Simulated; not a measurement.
Problem. Valence configurations of Sg IV (all share [Rn]). All-electron calculation, scalar-relativistic Kohn-Sham, BLYP, spin-polarised, spherical densities, finite nucleus; open shells are filled with parallel spins first (spin-orbit coupling, left out, can overturn this in heavy ions); Fermi nuclear charge, rms radius 5.97 fm (estimated from 0.836 A^(1/3) + 0.57 fm). Program: a radial shooting solver on a logarithmic mesh with Libxc functionals. Order these by energy: 5f12 6d2.5 7s2 7p0.5; 5f13 6d3 7s1; 5f11 6d3 7s1 7p2; 5f12 6d3 7s2; 5f13 6d4; 5f12 6d5; 5f14 6d2.5 7s0.5; 5f14 6d1 7p2; 5f14 6d3; 5f12 6d3 7p2.

Solution. From the lowest, in eV above it: 5f14 6d2.5 7s0.5 0.000; 5f14 6d3 0.316; 5f14 6d1 7p2 21.013; 5f13 6d4 29.530; 5f13 6d3 7s1 29.842; 5f12 6d5 62.425; 5f12 6d3 7s2 67.277; 5f12 6d2.5 7s2 7p0.5 74.145; 5f12 6d3 7p2 88.618; 5f11 6d3 7s1 7p2 131.70. NIST lists [Rn] 5f14 6d3 as the ground configuration; this level of theory puts 5f14 6d2.5 7s0.5 lower, by 0.316 eV. The energies are those of spherical high-spin densities, not of single terms.

Time and hardware: 10 timed runs behind this needed 0.34 to 0.37 s of wall time each (median 0.35 s), on one thread (processor not recorded).
